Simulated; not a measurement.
Minus the highest occupied eigenvalue (eV) across the periodic table, ions of charge +4 in their NIST ground configurations, period by period with the f blocks last; some elements are not shown. All-electron calculation, scalar-relativistic Kohn-Sham, r2SCAN, spin-polarised, spherical densities, finite nucleus; open shells are filled with parallel spins first (spin-orbit coupling, left out, can overturn this in heavy ions); meta-GGA in the generalised Kohn-Sham scheme; Fermi nuclear charge, rms radius of each element as measured or else 0.836 A^(1/3) + 0.57 fm. Program: a radial shooting solver on a logarithmic mesh with Libxc functionals.

C 361.52  N 90.062  O 103.21  F 100.97  Ne 113.03
Mg 124.69  Al 137.86  Si 150.46  P 59.836  S 66.155  Cl 60.406  Ar 67.410
K 74.275  Ca 75.469  Sc 82.988  Ti 90.332  V 55.347  Cr 58.993  Mn 62.461  Fe 65.793  Co 69.015  Ni 64.486  Cu 68.266  Zn 71.849  Ga 75.290  Ge 78.621  As 58.116  Se 62.016  Br 53.193  Kr 58.136
Rb 62.862  Sr 63.274  Zr 73.545  Nb 43.518  Mo 47.057  Tc 50.441  Ru 53.719  Rh 56.918  Pd 54.570  Ag 58.173  Cd 61.626  In 64.977  Sn 68.252  Sb 50.496  Te 53.325  I 45.333  Xe 49.157
Cs 52.760  Ba 52.821  Lu 57.031  Hf 58.042  Ta 41.346  W 44.295  Re 47.126  Os 49.886  Ir 52.601  Pt 50.388  Au 53.504  Hg 56.459  Tl 59.327  Pb 62.148  Bi 51.623  Po 53.966  At 42.608  Rn 45.964
Fr 49.073  Ra 48.816  Lr 54.955  Rf 56.606  Db 38.236  Sg 40.873  Bh 43.395  Hs 45.830
La 56.837  Ce 60.616  Pr 48.440  Nd 50.208  Pm 51.824  Sm 53.310  Eu 54.678  Gd 55.941  Tb 57.108  Dy 50.698  Ho 52.164  Er 53.520  Tm 54.777  Yb 55.945
Ac 52.313  Th 55.551  Pa 37.760  U 40.022  Np 42.150  Pu 44.174  Am 46.114  Cm 47.981  Bk 49.785  Cf 45.738  Es 47.739  Fm 49.650  Md 51.483  No 53.249

Cost: 101 timed runs behind this took 0.14 to 6.1 s of wall time each (median 0.3 s), on one thread (processor not recorded).
